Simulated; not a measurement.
Db, 105 electrons, occupied as [Rn] 5f14 6d3 7s2. Calculated with a radial shooting solver on a logarithmic mesh with Libxc functionals: scalar-relativistic Kohn-Sham, PBE, spin-polarised, spherical densities, finite nucleus; open shells are filled with parallel spins first (spin-orbit coupling, left out, can overturn this in heavy ions); Fermi nuclear charge, rms radius 5.96 fm (estimated from 0.836 A^(1/3) + 0.57 fm); hard spherical wall at 12 bohr.

Unscreened Slater integrals over Kohn-Sham orbitals (eV). They are taken over the spin-up orbitals. Empty in this configuration: 7p.

| integral | value |
|---|---|
| F0(6d,6d) | 9.8847 |
| F2(6d,6d) | 4.9921 |
| F4(6d,6d) | 3.2383 |
| F0(6d,7s) | 8.6570 |
| G2(6d,7s) | 3.5275 |
| F0(6d,5f) | 12.866 |
| F2(6d,5f) | 3.3851 |
| F4(6d,5f) | 1.6328 |
| G1(6d,5f) | 1.4271 |
| G3(6d,5f) | 1.1365 |
| G5(6d,5f) | 0.87483 |
| F0(6d,6p) | 12.122 |
| F2(6d,6p) | 5.3075 |
| G1(6d,6p) | 5.5812 |
| G3(6d,6p) | 3.4607 |
| F0(6d,7p) | 6.1627 |
| F2(6d,7p) | 2.2125 |
| G1(6d,7p) | 1.6216 |
| G3(6d,7p) | 1.1110 |
| F0(7s,7s) | 7.9688 |
| F0(7s,5f) | 10.217 |
| G3(7s,5f) | 0.43700 |
| F0(7s,6p) | 9.8176 |
| G1(7s,6p) | 1.0451 |
| F0(7s,7p) | 5.9675 |
| G1(7s,7p) | 2.8508 |
| F0(5f,5f) | 27.406 |
| F2(5f,5f) | 13.707 |
| F4(5f,5f) | 9.0157 |
| F6(5f,5f) | 6.6491 |
| F0(5f,6p) | 20.086 |
| F2(5f,6p) | 8.3141 |
| G2(5f,6p) | 4.7374 |
| G4(5f,6p) | 3.5947 |
| F0(5f,7p) | 6.6576 |
| F2(5f,7p) | 0.72378 |
| G2(5f,7p) | 0.16618 |
| G4(5f,7p) | 0.14667 |
| F0(6p,6p) | 17.268 |
| F2(6p,6p) | 9.4257 |
| F0(6p,7p) | 6.5189 |
| F2(6p,7p) | 1.2147 |
| G0(6p,7p) | 0.18792 |
| G2(6p,7p) | 0.25540 |
| F0(7p,7p) | 5.0734 |
| F2(7p,7p) | 2.7080 |

Derived for the open shells (J is the average intra-shell exchange parameter used in DFT+U). 6d: Racah B = F2/49 - 5 F4/441 = 0.06516 eV, C = 35 F4/441 = 0.2570 eV, C/B = 3.94, F4/F2 = 0.649, J = (F2 + F4)/14 = 0.5879 eV.

The run behind this took 0.31 s (wall time) on one thread (processor not recorded).
